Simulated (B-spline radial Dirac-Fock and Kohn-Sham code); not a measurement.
The computed values come from an atomic code on a B-spline grid: Dirac-Fock orbitals of the configuration average with a finite nucleus.

Question: This computed X-ray form factor belongs to an atom or ion in its tabulated ground configuration. Which?

| sin θ/λ (Å⁻¹) | f₀ |
| --- | --- |
| 0.05 | 2.000 |
| 0.2 | 2.000 |
| 0.45 | 1.999 |
| 0.6 | 1.998 |
| 0.7 | 1.997 |
| 0.8 | 1.996 |
| 1.2 | 1.990 |
| 2 | 1.973 |
| 2.5 | 1.959 |

Answer: W⁷²⁺, with 2 electrons in 1s2. f₀ tends to the number of electrons as s goes to zero, which the first rows give only roughly, and the rate of fall reflects the nuclear charge, 74.

Question: This computed X-ray form factor belongs to an atom or ion in its tabulated ground configuration. Which?

```
sin θ/λ (Å⁻¹)      f₀
         0.05  61.911
          0.3  58.925
         0.35  57.876
          0.4  56.704
         0.45  55.423
          0.8  44.675
          1.2  32.608
          1.4  27.786
            2  18.649
```

Answer: Cm³⁴⁺, with 62 electrons in [Kr] 4d10 4f14 5s2. f₀ tends to the number of electrons as s goes to zero, which the first rows give only roughly, and the rate of fall reflects the nuclear charge, 96.

Question: This computed X-ray form factor belongs to an atom or ion in its tabulated ground configuration. Which?

| sin θ/λ (Å⁻¹) | f₀ |
| --- | --- |
| 0.05 | 55.893 |
| 0.1 | 55.573 |
| 0.15 | 55.045 |
| 0.3 | 52.327 |
| 0.4 | 49.725 |
| 1.4 | 21.383 |
| 2 | 15.403 |
| 3 | 10.462 |
| 5 | 5.259 |

Answer: Pb²⁶⁺, with 56 electrons in [Kr] 4d10 4f10. f₀ tends to the number of electrons as s goes to zero, which the first rows give only roughly, and the rate of fall reflects the nuclear charge, 82.

Question: This computed X-ray form factor belongs to an atom or ion in its tabulated ground configuration. Which?

```
sin θ/λ (Å⁻¹)      f₀
         0.25  12.974
          0.3  12.962
          0.8  12.735
          0.9  12.667
            1  12.591
            2  11.517
            3  10.128
          3.5   9.424
            5   7.579
```

Answer: Mt⁹⁶⁺, with 13 electrons in [Ne] 3s2 3p1. f₀ tends to the number of electrons as s goes to zero, which the first rows give only roughly, and the rate of fall reflects the nuclear charge, 109.

Question: This computed X-ray form factor belongs to an atom or ion in its tabulated ground configuration. Which?

```csv
sin θ/λ (Å⁻¹),f₀
0.05,29.991
0.2,29.851
0.3,29.668
0.9,27.230
1.1,26.027
1.2,25.378
1.8,21.177
2,19.771
4,9.466
```

Answer: Es⁶⁹⁺, with 30 electrons in [Ar] 3d10 4s2. f₀ tends to the number of electrons as s goes to zero, which the first rows give only roughly, and the rate of fall reflects the nuclear charge, 99.
